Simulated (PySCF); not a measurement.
Lowest empty level (eV) of eight silicon and germanium compounds: PBE beside ωB97X, computed with PySCF for isolated molecules in the bases named; differences from unrounded values. The eight are the first of their class met in an unordered collection, after screening for sound electronic states; none was chosen by its value. Each molecule has one DFT geometry for both levels.

| molecule | basis | ωB97X | PBE | difference |
|---|---|---|---|---|
| CH7ClOSi3, SMILES [Si@H]1([SiH2][C@H](O)[SiH2]1)Cl | def2-TZVP | 0.88 | -2.06 | -2.94 |
| CH4F2GeO, SMILES [O]([GeH]([F])[F])C | def2-TZVP | 2.13 | -1.16 | -3.29 |
| C3H6N2Si, SMILES C1C=N[SiH2]CN=1 | def2-TZVP | -0.04 | -3.25 | -3.21 |
| Ge(H)(Cl)2(vinyl) (C2H4Cl2Ge), SMILES C=[CH][GeH]([Cl])[Cl] | def2-TZVP | 0.93 | -2.20 | -3.13 |
| H7NO2Si2, SMILES O[SiH2]O[SiH2]N | def2-TZVP | 2.42 | -0.43 | -2.85 |
| C3H9NSi, SMILES C1CN[C@H]1[SiH3] | def2-TZVP | 2.70 | -0.08 | -2.78 |
| GeFCl3, SMILES [Ge]([F])([Cl])([Cl])[Cl] | def2-TZVP | -0.26 | -3.38 | -3.13 |
| C2H8O2Si, SMILES CO[Si@@H](C)O | def2-TZVP | 2.88 | -0.06 | -2.94 |

PBE lies below ωB97X in 8 and above it in 0 of the eight; the mean signed difference is -3.03 and the largest -3.29 eV.
